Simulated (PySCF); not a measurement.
A homologous series of growing length: n-germane fluoro/fluoro. All species are isolated molecules in the gas phase. One relaxed conformer stands for each flexible species; it need not be the lowest. Strings in code marks are SMILES.

The T1 excitation (TDA) from two functionals at the same geometries (PBE-D3(BJ)/def2-SVP), both in PySCF: PBE-D3(BJ)/def2-TZVP and PBE0-D3(BJ)/def2-TZVP. Excitations are Tamm–Dancoff values on a coarser integration grid. The basis has no diffuse functions, so Rydberg states are missing or too high.

```
species                                                                                  PBE-D3(BJ)/def2-TZVP (eV)  PBE0-D3(BJ)/def2-TZVP (eV)
---------------------------------------------------------------------------------------  -------------------------  --------------------------
n = 1 (`[F][GeH2][F]`)                                                                                        6.95                        7.53
n = 2 (`[GeH2]([F])[GeH2][F]` (F–Ge–Ge–F torsion 177°))                                                       4.76                        5.13
n = 3 (`[GeH2]([GeH2][GeH2][F])[F]` (F–Ge–Ge–Ge torsion 178°, Ge–Ge–Ge–F torsion 178°))                       4.61                        5.01
n = 5 (`[F][GeH2][GeH2][GeH2][GeH2][GeH2][F]`)                                                                4.18                        4.60
n = 7 (`[F][GeH2][GeH2][GeH2][GeH2][GeH2][GeH2][GeH2][F]`)                                                    3.90                        4.35
n = 8 (`[F][GeH2][GeH2][GeH2][GeH2][GeH2][GeH2][GeH2][GeH2][F]`)                                              3.79                        4.26
```

Over these rows, drawn at random from the members with no instability flagged (it was tested for open shells, ions and some series alone), PBE minus PBE0-D3(BJ): mean -0.45 eV, from -0.58 eV to -0.37 eV.
